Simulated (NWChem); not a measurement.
|  | SMILES | formula | geometry optimised at |
|---|---|---|---|
| A | N[SiH2]O | SiNH5O | PBE0/def2-SVP |
| B | [F][SnH] | SnHF, singlet | PBE0/def2-SVP |
| C | S[Se]C | CH4SSe | PBE0/def2-SVP |
| D | [SnH2] | SnH2, singlet | PBE0/def2-SVP |

Rank by lowest singlet excitation energy, lowest first, as NWChem gives it at LDA (Slater exchange, VWN5)/def2-SVP, full TDDFT; def2 core potentials past Kr. Flexible species stand in one conformer each, which need not be the lowest.

D (2.19 eV), B (2.56 eV), C (3.85 eV), A (6.77 eV)
